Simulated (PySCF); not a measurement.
Cost against size for one kind of job: GIAO PBE0/pcSseg-1 NMR shielding, non-relativistic, gas phase (PySCF); work: shieldings, charges and field gradients. Hardware: one thread of an x86-64 server, shared host. Times come from a shared host and carry two figures at best.

```json
{"species (SMILES)": "C[SeH]", "atoms": "6", "electrons": "44", "basis functions": "78", "SCF cycles": "11", "wall time": "3.5 s"}
{"species (SMILES)": "[C-]#[N+]CC", "atoms": "9", "electrons": "30", "basis functions": "93", "SCF cycles": "12", "wall time": "3.6 s"}
{"species (SMILES)": "[O]=[Mn](=[O])(=[O])[O-]", "atoms": "5", "electrons": "58", "basis functions": "113", "SCF cycles": "21", "wall time": "7.3 s"}
{"species (SMILES)": "N#CCC(F)(F)F", "atoms": "9", "electrons": "54", "basis functions": "129", "SCF cycles": "14", "wall time": "14 s"}
{"species (SMILES)": "ClB1CCCCC1", "atoms": "17", "electrons": "62", "basis functions": "176", "SCF cycles": "12", "wall time": "23 s"}
{"species (SMILES)": "CCPCC(F)(F)F", "atoms": "16", "electrons": "74", "basis functions": "183", "SCF cycles": "12", "wall time": "?"}
{"species (SMILES)": "[H]/N=C/CC(F)(F)C(F)(F)F", "atoms": "14", "electrons": "80", "basis functions": "190", "SCF cycles": "14", "wall time": "27 s"}
```

Task: Estimate the withheld figures.

Result: `CCPCC(F)(F)F`: 18 s.

Task: With all rows, how does the wall time grow with the number of basis functions N?

Result: A straight line through log(time) against log(N) has slope 2.3 between N = 78 and 190, and the rows scatter about it by a factor of about 1.3 (standard error of the fit). This is a fit to these rows, whose iteration counts differ, not the method's formal scaling.

Task: Which species took longest, and how many times the shortest run?

Result: `[H]/N=C/CC(F)(F)C(F)(F)F`, at 27 s: about 7.7 times the shortest (3.5 s).
